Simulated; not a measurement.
**Question.** Name a neutral molecule of Al, C, N, Si and H with HOMO energy (PBE/def2-TZVPP) between -6.30 and -6.00 eV and HOMO–LUMO gap (B3LYP/def2-TZVPP) between 6.60 and 6.90 eV (PBE0-D4/def2-TZVP geometry).

**Answer.** `[NH2][AlH][CH2][SiH3]` (-6.14 eV, 6.65 eV); `[CH3][AlH][NH][SiH2]C` (-6.17 eV, 6.61 eV). Other molecules can fit too; these were computed, each in one conformer that needn't be the lowest.

B3LYP here is the variant with VWN-RPA as its local correlation; programs differ in this.

Wall times of runs on species here: PBE0-D4/def2-TZVP vibrational analysis (2 runs), 2.4 min each. They ran on 4 threads of Intel Xeon 6975P-C or virtual AMD Turin. Shared hosts; development build.
